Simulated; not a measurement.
Reactions of C2H7BZn, SMILES `B[CH2][Zn][CH3]`.

Isolated molecules relaxed with PBE0-D4/def2-TZVP; ΔE leaves out vibrations. CBS: MP2 limit from def2 TZ/QZ plus the TZ coupled-cluster correction, frozen cores. This one scheme is used for every species. DFT in def2-TZVPP. Scalar relativity is left out up to krypton. Each species was taken in one conformer, which may not be the lowest.

```json
{"reaction": "`B[CH2][Zn][CH3]` + `CNC` → `[CH3][Zn][N](C)C` + `BC`", "r2SCAN-D4 (kJ/mol)": "25", "CCSD/CBS(def2) (kJ/mol)": "24", "CCSD(T)/CBS(def2) (kJ/mol)": "25"}
{"reaction": "`B[CH2][Zn][CH3]` + `C=N` → `BCN=C` + `[CH3][ZnH]`", "r2SCAN-D4 (kJ/mol)": "93", "CCSD/CBS(def2) (kJ/mol)": "97", "CCSD(T)/CBS(def2) (kJ/mol)": "100"}
{"reaction": "`B[CH2][Zn][CH3]` + H₂S → `BCS` + `[CH3][ZnH]`", "r2SCAN-D4 (kJ/mol)": "97", "CCSD/CBS(def2) (kJ/mol)": "96", "CCSD(T)/CBS(def2) (kJ/mol)": "100"}
{"reaction": "`B[CH2][Zn][CH3]` + `CF` → `[CH3][Zn][CH2]F` + `BC`", "r2SCAN-D4 (kJ/mol)": "70", "CCSD/CBS(def2) (kJ/mol)": "70", "CCSD(T)/CBS(def2) (kJ/mol)": "73"}
{"reaction": "`B[CH2][Zn][CH3]` + `C[Si](C)(C)O` → `[CH3][Zn][O][Si](C)(C)C` + `BC`", "r2SCAN-D4 (kJ/mol)": "-37", "CCSD/CBS(def2) (kJ/mol)": "-45", "CCSD(T)/CBS(def2) (kJ/mol)": "-41"}
{"reaction": "`B[CH2][Zn][CH3]` + H–F → `[CH3][Zn][CH2]F` + BH₃", "r2SCAN-D4 (kJ/mol)": "176", "CCSD/CBS(def2) (kJ/mol)": "177", "CCSD(T)/CBS(def2) (kJ/mol)": "182"}
```

Largest T1 diagnostic: 0.014, for `[CH3][ZnH]`.

Wall times of runs on species here (2 to 19 atoms): PBE0-D4/def2-TZVPP single point (15 runs), 0.15 to 9 s each on 2 to 4 threads, plus one NVIDIA H100 GPU for one of the runs; PBE0-D4/def2-TZVP vibrational analysis (12 runs), 1.2 s to 2.3 min each on 2 to 4 threads, plus one NVIDIA H100 GPU for 2 of the runs. They ran on various Arm Neoverse and Intel Xeon processors (where recorded). Some hosts and some GPUs were shared, and the program was a development build.
